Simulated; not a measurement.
**Abstraction of F: SiH(SiH3)F2 + B(CH3)2 → SiH(SiH3)F + B(CH3)2F**

Species: SiH(SiH3)F2, singlet; B(CH3)2, doublet; SiH(SiH3)F, doublet; B(CH3)2F, singlet. A radical takes F: the energy is the difference in strength between the Si–F bond broken and the B–F bond made.

Shapes, held fixed at every level: PBE0-D4/def2-TZVP. Programs: an electronic-structure code. The zero-point and thermal change to 298 K, harmonic and unscaled (PBE0-D4/def2-TZVP), is +3.3 kJ/mol.

```
               level                   kind  ΔH(298 K) (kJ/mol)  less CCSD(T)/CBS estimate core time (sum over the molecules)
      MP2/def2-TZVPP    perturbation theory               -61.9                       -2.1                                  –
r2SCAN-D4/def2-TZVPP               meta-GGA               -62.6                       -2.8                               46 s
 B3LYP-D4/def2-TZVPP          global hybrid               -67.4                       -7.6                               36 s
  PBE0-D4/def2-TZVPP          global hybrid               -70.4                      -10.6                               29 s
   B2PLYP/def2-TZVPP          double hybrid               -65.2                       -5.4                               45 s
  CCSD(T)/def2-TZVPP  coupled cluster or CI               -65.0                       -5.2                            6.4 min
     CCSD/def2-TZVPP  coupled cluster or CI               -62.8                       -3.0                                  –
CCSD(T)/CBS estimate  coupled cluster or CI               -59.8                        0.0                              9 min
```

The highest level, CCSD(T)/CBS estimate, gives ΔH(298 K) = -59.8 kJ/mol; the levels span -70.4 to -59.8. The column of differences is taken from that level and isn't an error. No measured value is set beside it here. Open shells run unrestricted. The CBS estimate extrapolates MP2 from def2-TZVPP and def2-QZVPP and adds CCSD(T) − MP2 in the triple-zeta set, cores frozen. Core time is wall time times threads, on shared x86 and Arm servers, and rough.

Run times: 24 of the runs behind this (inputs of 7 to 10 atoms) took 1.4 s to 2 min of wall time each (median 5.5 s), on 2 to 4 threads of Arm Neoverse V2 (where recorded), plus one NVIDIA H100 GPU for 2 of the runs. For example: PBE0-D4/def2-TZVPP single point (4 runs), 1.4 to 4.7 s each on 2 to 4 threads; PBE0-D4/def2-TZVP vibrational analysis (4 runs), 57 s to 2 min each on 2 to 4 threads. The times give a sense of scale, and aren't a controlled comparison. Some hosts and some GPUs were shared, and the program was a development build.
